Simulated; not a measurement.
Reaction (formal loss of a carbene): `[CH3][Zn][NH2]` → `[CH2]` (triplet) + `[NH2][ZnH]`

Gas-phase electronic energies from the program, PBE0-D4/def2-TZVP geometries. CCSD(T)/CBS adds triple-zeta CCSD(T) − MP2 to the extrapolated MP2 energy (def2 sets, frozen cores). This one scheme is used for every species. DFT in def2-TZVPP. Triplets are unrestricted, without spin–orbit coupling. Scalar relativity is left out up to krypton. One conformer a species, not always the lowest.

```tsv
level	ΔE (kJ/mol)
LDA (SPW92)	533.3
r2SCAN0-D4	434.8
ωB97X-V	469.8
revPBE	441.7
PBE0	455.4
HF/def2-SVP	311.4
MP2/def2-SVP	452.2
SCS-MP2/def2-TZVPP	466.3
```

(1) What does CCSD(T)/CBS give? (An estimate is asked.)

Largest T1 diagnostic among the species: 0.016.

Results:

(1) Computed: +466.0 kJ/mol. The listed levels differ from it by 67.3, -31.2, 3.8, -24.3, -10.6, -154.6, -13.8, 0.3 kJ/mol.

From r2SCAN to r2SCAN0 (25 % exact exchange), in def2-TZVPP and without D4, ΔE moves by −5.6 kJ/mol. At CCSD(T), def2-SVP lies −27.0 kJ/mol from the extrapolated value and def2-TZVPP −14.4 kJ/mol. In def2-TZVPP, CCSD(T) changes the Hartree–Fock value by +146.1 kJ/mol (the triples alone add +12.3 kJ/mol) and MP2 by +164.2 kJ/mol.

Wall times of runs on species here (3 to 8 atoms): CCSD(T)/def2-SVP single point, 0.46 s on 2 threads; PBE0-D4/def2-TZVP vibrational analysis (3 runs), 1.9 to 43 s each on 2 to 4 threads. They ran on AMD EPYC 7R13 or Arm Neoverse V2 (where recorded). Some hosts were shared, so the times are rough. The program was a development build.
